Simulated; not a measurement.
```yaml
crystal:
  periodic: [false, false, false]
  atoms:
    - {symbol: Y, position_ang: [-0.081592, 0.095812, -0.908876]}
    - {symbol: C, position_ang: [2.093248, 0.066177, -0.034621]}
    - {symbol: H, position_ang: [2.430891, -1.061541, 0.275608]}
    - {symbol: H, position_ang: [2.105263, 0.748638, 0.928079]}
    - {symbol: H, position_ang: [2.762952, 0.431797, -0.526125]}
    - {symbol: C, position_ang: [-1.124100, 1.732679, -0.127957]}
    - {symbol: H, position_ang: [-1.588244, 1.516927, 1.075523]}
    - {symbol: H, position_ang: [-2.007137, 2.371300, -0.828744]}
    - {symbol: H, position_ang: [-0.435467, 2.657733, 0.279990]}
    - {symbol: C, position_ang: [-1.029335, -1.957112, 0.002709]}
    - {symbol: H, position_ang: [-2.111892, -1.815994, 0.194396]}
    - {symbol: H, position_ang: [-0.531674, -2.163360, 0.807684]}
    - {symbol: H, position_ang: [-1.167538, -2.786968, -0.539079]}
basis:
  gaussian: {orbitals: def2-mTZVP, fitting: {mean_field: def2-universal-jkfit}}
hamiltonian: {xc: {name: SPW92}, pseudopotentials: {relativity: scalar}}
```

```sh
$ dft run in.yaml --threads 4 --pin off --events-out ev --progress --plain --max-ram 3916MiB
```

Shortened log:

```
Functional definition: SPW92
642 factors; integrals over basis functions are off by at most 5.7e-1 eV
mean field evaluation 1: about -4227.7044 eV, gradient 1.2e2 eV
mean field evaluation 2: about -4106.8852 eV, gradient 1.9e2 eV
mean field evaluation 4: about -4260.8437 eV, gradient 3.2e1 eV
mean field evaluation 8: about -4263.6116 eV, gradient 1.6e-1 eV
mean field evaluation 16: about -4263.6133 eV, gradient 9.1e-5 eV
mean field -4263.61327249 eV, -156.6848977833 hartree, gradient 1.9e-5 eV, S^2 0.000000; 0 other end points of the search recorded, 0 dependent functions left out
reference -4263.61333188 eV, -156.6848999657 hartree; 19, 19 occupied and 98, 98 virtual orbitals, 642 factors
Total energy: -4263.61333188 eV, -156.6848999657 hartree
Relativity: scalar
```

Run time 1 s (4 threads of Arm Neoverse V1 on a shared host).

In the def2 sets Y takes a core potential; there is no spin–orbit coupling.
